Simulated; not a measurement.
Reaction (ligand exchange at the Al–N bond): `CC[N](C)[AlH2]` + `C/N=C/[SeH]` → `C/N=C\[Se][AlH2]` + ethylmethylamine

Gas-phase electronic energies from the program, PBE0-D4/def2-TZVP geometries. CCSD(T)/CBS adds triple-zeta CCSD(T) − MP2 to the extrapolated MP2 energy (def2 sets, frozen cores). Double bonds are as drawn, so ΔE can hold a change between cis and trans. Functionals use def2-TZVPP. B3LYP here is the variant with VWN-RPA as its local correlation; programs differ in this. For Se outer-core shells are correlated without core-valence functions, which leaves a few kJ/mol of doubt a bond. Scalar relativity is left out up to krypton. Each species was taken in one conformer, which may not be the lowest.

`CC[N](C)[AlH2]`:

Cartesian coordinates in Å:
```
C -1.422 -1.329 0.021
C -0.099 -0.860 -0.542
N 0.379 0.385 0.016
C 1.644 0.767 -0.572
Al -0.366 1.419 1.256
H -1.715 -2.270 -0.448
H -2.217 -0.601 -0.161
H -1.364 -1.495 1.100
H -0.189 -0.757 -1.635
H 0.659 -1.644 -0.383
H 2.002 1.708 -0.148
H 2.416 0.004 -0.397
H 1.559 0.898 -1.660
H 0.462 2.721 1.618
H -1.747 1.055 1.937
```

`C/N=C/[SeH]`:

```xyz
9

C     0.233   -1.476    0.252
N    -0.278   -0.426   -0.590
C    -0.157    0.757   -0.200
Se   -0.813    2.187   -1.268
H     0.692   -1.110    1.182
H    -0.580   -2.162    0.504
H     0.976   -2.053   -0.305
H     0.315    1.059    0.745
H    -0.389    3.225   -0.320
```

`C/N=C\[Se][AlH2]`:

Z-matrix (Å, degrees):
```
C
N 1 1.433
H 1 1.092 2 108.7
H 1 1.094 2 108.7 3 -116.1
H 1 1.096 2 113.6 3 122.3
C 2 1.247 1 123.8 3 -136.0
Se 6 1.972 2 129.0 1 1.6
H 6 1.088 2 119.7 1 179.4
Al 7 2.310 6 97.3 2 -72.4
H 9 1.581 7 119.2 6 3.4
H 9 1.580 7 116.2 6 -176.6
```

`CCNC`:

Cartesian coordinates in Å:
```
C -0.445 -1.441 -1.092
C 0.217 -0.614 -0.011
N -0.155 0.780 -0.115
C 0.405 1.598 0.935
H -0.183 -1.059 -2.081
H -0.137 -2.486 -1.029
H -1.535 -1.411 -0.997
H 1.307 -0.677 -0.112
H -0.022 -1.039 0.982
H -1.165 0.859 -0.112
H 0.046 2.625 0.840
H 0.173 1.244 1.954
H 1.495 1.621 0.838
```

(1) Is it downhill or uphill in electronic energy at CCSD(T)/CBS, and by how much? (An estimate is asked.)

(2) What do these levels give: PBE0-D4, B3LYP-D4, ωB97X-V, B2PLYP, PBE, r2SCAN, MP2/def2-TZVPP, SCS-MP2/def2-TZVPP, CCSD/def2-TZVPP, CCSD(T)/def2-TZVPP, MP2/CBS(def2), CCSD/CBS(def2)? (An estimate is asked.)

Largest T1 diagnostic among the species: 0.013.

Answers

(1) The program gave: Downhill: ΔE = -32.0 kJ/mol.

(2) The program gave: PBE0-D4 -34.3, B3LYP-D4 -26.1, ωB97X-V -25.7, B2PLYP -26.5, PBE -32.5, r2SCAN -31.0, MP2/def2-TZVPP -27.3, SCS-MP2/def2-TZVPP -24.5, CCSD/def2-TZVPP -25.4, CCSD(T)/def2-TZVPP -26.1, MP2/CBS(def2) -33.2, CCSD/CBS(def2) -31.3 kJ/mol.

In def2-TZVPP, CCSD(T) changes the Hartree–Fock value by +7.4 kJ/mol (the triples alone add −0.7 kJ/mol) and MP2 changes it by +6.2 kJ/mol.

Wall-clock times of runs on species here (9 to 15 atoms): PBE0-D4/def2-TZVPP single point (4 runs), 2.1 to 3.5 s each; B3LYP-D4/def2-TZVPP single point (4 runs), 3.2 to 5.5 s each; wB97X-V/def2-TZVPP single point (4 runs), 5.5 to 9 s each; PBE0-D4/def2-TZVP relaxation (4 runs), 15 to 55 s each; PBE0-D4/def2-TZVP vibrational analysis (2 runs), 2 to 3 min each; CCSD(T)/def2-TZVPP single point (4 runs), 90 s to 8.3 min each. They ran on 4 threads of Arm Neoverse V2 (where recorded). Some hosts were shared, and the program was a development build.
